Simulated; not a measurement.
Consider the ligand exchange at the Si–C bond: `F/C(Cl)=C\[SiH3]` + `B[Si](O)(F)Cl` → `B[Si](F)(Cl)O[SiH3]` + `C=C(F)Cl`.

Gas-phase electronic energies from the program, PBE0-D4/def2-TZVP geometries. CCSD(T)/CBS adds triple-zeta CCSD(T) − MP2 to the extrapolated MP2 energy (def2 sets, frozen cores). Functionals use def2-TZVPP. B3LYP here is the variant with VWN-RPA as its local correlation; programs differ in this. One conformer a species, not always the lowest.

CCSD(T)/CBS gives -96.8 kJ/mol.

(1) Another level gave -87.0 kJ/mol. Which?
A. B3LYP-D4/def2-TZVPP
B. PBE-D4/def2-TZVPP
C. PBE0-D4/def2-TZVPP
D. ωB97M-V/def2-TZVPP

Largest T1 diagnostic among the species: 0.012.

Answers

(1) C. PBE0-D4 -87.0, ωB97M-V -94.1, PBE-D4 -80.1, B3LYP-D4 -98.5 kJ/mol.

In def2-TZVPP, CCSD(T) changes the Hartree–Fock value by +22.0 kJ/mol (the triples alone add +3.9 kJ/mol) and MP2 changes it by +23.1 kJ/mol. From PBE to PBE0 (25 % exact exchange), in def2-TZVPP and without D4, ΔE moves by −6.7 kJ/mol.

CCSD(T)/CBS has its own doubt, a few kJ/mol and more with outer-core shells, so smaller differences from it don't rank the levels.

Wall times of runs on species here (6 to 11 atoms): PBE-D4/def2-TZVPP single point (4 runs), 1.8 to 3.7 s each; CCSD(T)/def2-TZVPP single point (4 runs), 21 s to 5.9 min each. They ran on 2 to 4 threads of AMD EPYC 7R43 or Arm Neoverse V2 (where recorded). Some hosts were shared with other jobs. The program was a development build.
